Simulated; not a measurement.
A set of 12 reactions (substitution), with CCSD(T)/CBS values in kJ/mol:

| reaction | ΔE |
| --- | --- |
| `O[SiH2][CH2][SbH2]` + CH₃OH → `CO[CH2][SbH2]` + `O[SiH3]` | 105.7 |
| `C[O][Ga]([OH])[SH]` + `[CH3][Al]([NH2])[Cl]` → `C[NH][Al]([CH3])[Cl]` + `[OH][Ga]([OH])[SH]` | -16.6 |
| `CC=C=C[SiH3]` + HI → `[SiH3]C=C=CI` + CH₄ | 1.6 |
| `C[SiH2]OC(=N)F` + `[OH][Nb]([OH])([OH])([Cl])[Cl]` → `C[O][Nb]([OH])([OH])([Cl])[Cl]` + `N=C(F)O[SiH3]` | 73.8 |
| `NC(N)(O)F` + `SS` → `NC(N)(F)SS` + H₂O | -10.0 |
| `O=[CH][SnH2][GeH3]` + `OC[SiH2]Cl` → `O=COC[SiH2]Cl` + `[GeH3][SnH3]` | -69.8 |
| `C=CBC=[Se]` + H₂Te → `[Se]=C[TeH]` + `BC=C` | 29.4 |
| `C/C=C(\O)F` + `BO` → `BO/C(F)=C/C` + H₂O | 9.3 |
| `C[SiH2]C1=NC1` + H₂Se → `[SeH]C1=NC1` + `C[SiH3]` | 44.2 |
| `C[SiH2]C[SiH3]` + `OB(O)O` → `OB(O)OC[SiH3]` + `C[SiH3]` | 133.8 |
| `CC=C=C[SiH3]` + `CCN` → `CCNC` + `C=C=C[SiH3]` | 33.6 |
| `FC[SiH]1C[SiH2]1` + `[OH][AlH][OH]` → `[OH][AlH][O]CF` + `C1[SiH2][SiH2]1` | -10.4 |

Computed with an electronic-structure code on PBE0-D4/def2-TZVP structures; ΔE is electronic, products minus reactants. CCSD(T)/CBS is the MP2 limit (def2-TZVPP, def2-QZVPP) plus CCSD(T) − MP2 in def2-TZVPP, frozen cores. This one scheme is used for every species. Double bonds are as drawn, so ΔE can hold a change between cis and trans. DFT in def2-TZVPP. B3LYP here is the variant with VWN-RPA as its local correlation; programs differ in this. def2 core potentials past Kr. For Ga, Ge, I, Nb, Sb, Se, Sn, Te outer-core shells are correlated without core-valence functions, which leaves a few kJ/mol of doubt a bond. Scalar relativity is left out up to krypton. Each species was taken in one conformer, which may not be the lowest. Close contacts that the SMILES don't draw, and that count in the energies: H···Si 1.63 Å in `FC[SiH]1C[SiH2]1`.

Task: Give the mean, mean absolute and largest difference (level minus CCSD(T)/CBS, kJ/mol) for: PBE-D4, r2SCAN-D4, PBE0-D4, ωB97X-V, ωB97M-V, PBE, r2SCAN, B3LYP, CCSD/def2-TZVPP, CCSD(T)/def2-TZVPP, HF/def2-QZVPP, MP2/def2-QZVPP, MP2/CBS(def2), CCSD/CBS(def2). (Best estimate.)

Result: Computed: 
| level | mean | mean absolute | largest |
| --- | --- | --- | --- |
| PBE-D4 | -2.4 | 4.1 | -12.5 |
| r2SCAN-D4 | -2.0 | 4.4 | -12.5 |
| PBE0-D4 | -0.4 | 3.6 | -9.1 |
| ωB97X-V | -1.7 | 7.3 | -17.7 |
| ωB97M-V | 2.0 | 4.9 | -9.5 |
| PBE | -2.4 | 4.2 | -13.5 |
| r2SCAN | -2.0 | 4.9 | -12.0 |
| B3LYP | -2.9 | 7.4 | -15.9 |
| CCSD/def2-TZVPP | 0.4 | 5.1 | 16.0 |
| CCSD(T)/def2-TZVPP | -0.9 | 4.2 | 9.1 |
| HF/def2-QZVPP | -1.3 | 13.9 | 41.1 |
| MP2/def2-QZVPP | -1.6 | 4.3 | -8.3 |
| MP2/CBS(def2) | -1.1 | 5.0 | -11.6 |
| CCSD/CBS(def2) | 1.3 | 2.1 | 6.9 |

The largest T1 diagnostic in the set is 0.021, for `C[O][Nb]([OH])([OH])([Cl])[Cl]` (customary mark 0.02).

CCSD(T)/CBS is a level of theory with its own doubt, and the functionals carry their triple-zeta basis error, so these figures describe this set and don't rank the functionals.

Wall times of runs on species here (2 to 14 atoms): PBE-D4/def2-TZVPP single point (45 runs), 0.25 to 15 s each on 2 to 4 threads, plus one NVIDIA H100 GPU for 2 of the runs; r2SCAN-D4/def2-TZVPP single point (45 runs), 0.45 to 15 s each on 2 to 4 threads, plus one NVIDIA H100 GPU for 2 of the runs; B97M-V/def2-TZVPP single point (38 runs), 0.55 to 18 s each on 2 to 4 threads, plus one NVIDIA H100 GPU for one of the runs; CCSD(T)/def2-QZVPP single point (11 runs), 1.4 to 87 s each on 2 to 4 threads, plus one NVIDIA H100 GPU for 2 of the runs; PBE0-D4/def2-TZVP relaxation (45 runs), 0.8 to 96 s each on 2 to 4 threads, plus one NVIDIA H100 GPU for 3 of the runs; PBE0-D4/def2-TZVP vibrational analysis (37 runs), 0.8 s to 4.7 min each on 2 to 4 threads. They ran on various AMD EPYC, Arm Neoverse and Intel Xeon processors (where recorded). Some hosts and some GPUs were shared, so the times are rough. The program was a development build.
